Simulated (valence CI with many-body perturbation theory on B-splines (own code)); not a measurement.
## Ds LXX: calculated level list

Method: valence CI with perturbative core correlation (CI+MBPT): five valence electrons over a frozen Dirac-Fock core [Kr], radial functions for each j: 7 s, 7 p, 8 d, 6 f, 4 g, 1 h, with the one-electron correlation potential Σ1, the two-electron term Σ2, the three-electron term Σ3, Breit, model QED; selected CI, second order for the rest, scaled by the run's own slope (own B-spline code, finite nucleus).

No measured spectrum was set against this ion. As an estimate, large intervals hold to a few tenths of a per cent, small ones and those within an open d or f shell to about a per cent. Excitations out of the core, of the other parity, are not computed and may begin above about 247 eV (a cautious bound); beyond it only levels of the ground parity were kept, without lifetimes.

Levels 1 to 36 of 36, with energies above the lowest level, (4d3/2^4 4d5/2) J=5/2. "Leading %" is the weight of the configuration and term that name the level; weights of strongly mixed levels are sums over their largest components and can fall short. In the jj column 3d3/2^4 stands for four electrons in 3d with j = 3/2. Lifetimes count E1, E2, E3, M1 and M2 decay at the calculated energies, and are blank where another channel may lead or the interval is too uncertain; long ones can be off by a factor of two.

| No. | Configuration | Term | J | E (Ry) | Leading % | Lifetime | Second component | Leading jj |
| --- | --- | --- | --- | --- | --- | --- | --- | --- |
| 1 | 4d⁵ | ²D | 5/2 | 0.000 | 29 |  | 21 % 4d⁵ ⁴P | 4d3/2^4 4d5/2 (99 %) |
| 2 | 4d⁵ | ⁶S | 5/2 | 9.847 | 27 | 28.5 ns | 26 % 4d⁵ ⁴P | 4d3/2^3 4d5/2^2 (99 %) |
| 3 | 4d⁵ | ⁴G | 7/2 | 10.396 | 28 | 66.7 ns | 26 % 4d⁵ ²F | 4d3/2^3 4d5/2^2 (100 %) |
| 4 | 4d⁵ | ²H | 11/2 | 10.498 | 48 |  | 26 % 4d⁵ ⁴G | 4d3/2^3 4d5/2^2 (100 %) |
| 5 | 4d⁵ | ⁴D | 3/2 | 10.499 | 36 | 33.4 ns | 24 % 4d⁵ ⁴P | 4d3/2^3 4d5/2^2 (100 %) |
| 6 | 4d⁵ | ²G | 9/2 | 10.772 | 39 | 31.1 μs | 22 % 4d⁵ ⁴F | 4d3/2^3 4d5/2^2 (100 %) |
| 7 | 4d⁵ | ²D | 5/2 | 10.980 | 43 | 2.63 μs | 22 % 4d⁵ ²F | 4d3/2^3 4d5/2^2 (99 %) |
| 8 | 4d⁵ | ²F | 7/2 | 11.167 | 40 | 1.67 μs | 39 % 4d⁵ ²G | 4d3/2^3 4d5/2^2 (100 %) |
| 9 | 4d⁵ | ²S | 1/2 | 11.250 | 38 | 9.87 μs | 29 % 4d⁵ ⁴P | 4d3/2^3 4d5/2^2 (99 %) |
| 10 | 4d⁵ | ²D | 3/2 | 12.155 | 68 | 651 ns | 14 % 4d⁵ ⁴F | 4d3/2^3 4d5/2^2 (99 %) |
| 11 | 4d⁵ | ⁶S | 5/2 | 20.170 | 41 |  | 25 % 4d⁵ ⁴G | 4d3/2^2 4d5/2^3 (99 %) |
| 12 | 4d⁵ | ⁴D | 7/2 | 20.642 | 52 |  | 43 % 4d⁵ ⁴G | 4d3/2^2 4d5/2^3 (100 %) |
| 13 | 4d⁵ | ⁴G | 11/2 | 20.691 | 52 |  | 48 % 4d⁵ ²I | 4d3/2^2 4d5/2^3 (100 %) |
| 14 | 4d⁵ | ⁴G | 9/2 | 20.773 | 66 |  | 34 % 4d⁵ ²G | 4d3/2^2 4d5/2^3 (100 %) |
| 15 | 4d⁵ | ²I | 13/2 | 20.976 | 100 |  |  | 4d3/2^2 4d5/2^3 (100 %) |
| 16 | 4d⁵ | ⁴D | 1/2 | 21.007 | 80 |  | 20 % 4d⁵ ²S | 4d3/2^2 4d5/2^3 (100 %) |
| 17 | 4d⁵ | ⁴P | 3/2 | 21.099 | 54 |  | 36 % 4d⁵ ⁴F | 4d3/2^2 4d5/2^3 (99 %) |
| 18 | 4d⁵ | ²F | 5/2 | 21.132 | 42 |  | 34 % 4d⁵ ⁴D | 4d3/2^2 4d5/2^3 (99 %) |
| 19 | 4d⁵ | ²H | 9/2 | 21.426 | 52 |  | 47 % 4d⁵ ⁴F | 4d3/2^2 4d5/2^3 (100 %) |
| 20 | 4d⁵ | ²G | 7/2 | 21.535 | 61 |  | 36 % 4d⁵ ²F | 4d3/2^2 4d5/2^3 (100 %) |
| 21 | 4d⁵ | ²D | 3/2 | 21.609 | 80 |  | 19 % 4d⁵ ⁴D | 4d3/2^2 4d5/2^3 (99 %) |
| 22 | 4d⁵ | ⁴F | 5/2 | 21.619 | 66 |  | 26 % 4d⁵ ²D | 4d3/2^2 4d5/2^3 (100 %) |
| 23 | 4d⁵ | ⁴P | 1/2 | 21.943 | 52 |  | 46 % 4d⁵ ²P | 4d3/2^2 4d5/2^3 (98 %) |
| 24 | 4d⁵ | ²G | 7/2 | 21.976 | 50 |  | 30 % 4d⁵ ²F | 4d3/2^2 4d5/2^3 (99 %) |
| 25 | 4d⁵ | ²G | 9/2 | 22.407 | 82 |  | 9 % 4d⁵ ²H | 4d3/2^2 4d5/2^3 (100 %) |
| 26 | 4d⁵ | ²P | 3/2 | 23.107 | 74 |  | 23 % 4d⁵ ²D | 4d3/2^2 4d5/2^3 (99 %) |
| 27 | 4d⁵ | ²D | 5/2 | 23.368 | 83 |  | 9 % 4d⁵ ²F | 4d3/2^2 4d5/2^3 (99 %) |
| 28 | 4d⁵ | ⁴P | 5/2 | 31.098 | 32 |  | 24 % 4d⁵ ²F | 4d3/2 4d5/2^4 (99 %) |
| 29 | 4d⁵ | ²F | 7/2 | 31.598 | 28 |  | 25 % 4d⁵ ⁴F | 4d3/2 4d5/2^4 (100 %) |
| 30 | 4d⁵ | ²H | 11/2 | 31.703 | 52 |  | 26 % 4d⁵ ²I | 4d3/2 4d5/2^4 (100 %) |
| 31 | 4d⁵ | ⁴D | 3/2 | 31.719 | 34 |  | 25 % 4d⁵ ²D | 4d3/2 4d5/2^4 (100 %) |
| 32 | 4d⁵ | ²G | 9/2 | 32.004 | 45 |  | 21 % 4d⁵ ⁴F | 4d3/2 4d5/2^4 (99 %) |
| 33 | 4d⁵ | ²D | 5/2 | 32.227 | 52 |  | 23 % 4d⁵ ²F | 4d3/2 4d5/2^4 (99 %) |
| 34 | 4d⁵ | ²G | 7/2 | 32.396 | 45 |  | 38 % 4d⁵ ²F | 4d3/2 4d5/2^4 (99 %) |
| 35 | 4d⁵ | ²S | 1/2 | 32.621 | 40 |  | 34 % 4d⁵ ²P | 4d3/2 4d5/2^4 (99 %) |
| 36 | 4d⁵ | ²D | 3/2 | 33.490 | 72 |  | 14 % 4d⁵ ²P | 4d3/2 4d5/2^4 (99 %) |

The ionisation energy to 4d⁴ ³P0 of the next ion comes out as 5058.3 eV (NIST: 5060 ± 50 eV (theoretical)). All 36 levels together are meant to be complete up to 18.163 Ry.

Time and hardware: the run behind this took 3 min of wall time on one thread of Intel Xeon at 2.3 GHz. The host was shared with other jobs.
